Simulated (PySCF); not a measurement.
2,3-dihydro-1,4-oxaselenine (C₄H₆OSe), SMILES C1=C[Se]CCO1. Heavy atoms are numbered as in [CH:1]1=[CH:2][Se:3][CH2:4][CH2:5][O:6]1. Hydrogens are named by the atom that carries them.

Coordinates come from a B3LYP-D3(BJ)/def2-SVP optimisation. One conformer was computed; it need not be the lowest.

Level of theory: PBE/def2-TZVP (PySCF).

Atomic charges (e), one atom of each kind:

```tsv
atom	IAO	Löwdin	Mulliken	meta-Löwdin
C1 (CH)	0.01	-0.34	-0.06	0.04
C2 (CH)	-0.40	-0.43	-0.21	-0.34
Se3	0.19	0.46	0.05	0.14
C4 (CH2)	-0.39	-0.43	-0.27	-0.31
C5 (CH2)	-0.07	-0.34	-0.05	-0.01
O6	-0.31	0.25	-0.20	-0.31
H on C1	0.16	0.14	0.12	0.13
H on C2	0.17	0.14	0.13	0.14
H on C4	0.17	0.14	0.13	0.14
H on C5	0.14	0.13	0.11	0.11
```

Computed Mayer and Wiberg (Löwdin basis) orders of the bonds:
```
bond    Mayer  Wiberg
------  -----  ------
C1–C2    1.81    2.05
C2–Se3   1.07    1.46
Se3–C4   1.05    1.34
C4–C5    0.99    1.29
C1–O6    1.14    1.63
C5–O6    0.99    1.43
```
